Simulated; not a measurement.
Mo II, 41 electrons, occupied as [Ar] 3d10 4p6 4d5 5d2 (not the ground configuration). Method: scalar-relativistic Kohn-Sham, PBEsol, spin-unpolarised, spherical densities, finite nucleus; Fermi nuclear charge, rms radius 4.4091 fm; computed with a radial shooting solver on a logarithmic mesh with Libxc functionals.

Normalised radial functions P(r) = r R(r), r in bohr:

```
   r/bohr * 2p, o 3p, + 4s (the largest magnitude, 2.65, reaches the edge; | marks zero, & curves that meet)
 0.001195                             &
  0.00162                             &+
 0.002196                             &+
 0.002976                             &+
 0.004001                             &+
 0.005422                             o&
 0.007349                             o*+
  0.00996                             |o&
   0.0135                             |o+*
  0.01829                             | &  *
  0.02459                             | +o    *
  0.03333                             |+   o      *
  0.04517                             +      o         *
  0.06122                           + |        o            *
  0.08297                         +   |        o                *
   0.1125                         +   |       o                  *
   0.1512                           + | o                    *
   0.2049                       o     | +             *
   0.2777               o             |     + *
   0.3764            o                |  *  +
   0.5101               o             +*
   0.6913                     o+      *
   0.9369                  +       o  *
     1.26                   +        o*
    1.707                        +    &
    2.314                            +&
    3.135                             &
    4.249                             &
    5.759                             &
    7.743                             &
    10.49                             &
    14.22                             &
```

2p: eigenvalue -2531.4 eV, 0 radial nodes, <r> = 0.134 bohr, 90 % of the charge inside 0.218 bohr. 3p: eigenvalue -407.96 eV, 1 radial node at r = 0.167 bohr, <r> = 0.430 bohr, 90 % of the charge inside 0.650 bohr. 4s (empty): eigenvalue -89.109 eV, 3 radial nodes at r = 0.0446, 0.180, 0.512 bohr, <r> = 1.08 bohr, 90 % of the charge inside 1.57 bohr.

Timing: the calculation behind this took 0.14 s on one thread of Arm Neoverse N1. The host was shared with other jobs.
